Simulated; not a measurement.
The gradient vanishes at this geometry of S2Si.

```xyz
3

S      0.0000     0.0000    -1.9378
Si     0.0000     0.0000     0.0000
S      0.0000     0.0000     1.9378
```
Charge 0, spin multiplicity 1.

Problem. A frequency calculation with PBE/def2-TZVP, restricted as run follows. What does it show?

Solution. Minimum. Vibrational wavenumbers (cm⁻¹): 178, 178, 501, 902. The multiplicity was held at 1; other spin states were not compared. Linear SiS2, like CO2 and CS2, has a closed-shell singlet ground state.
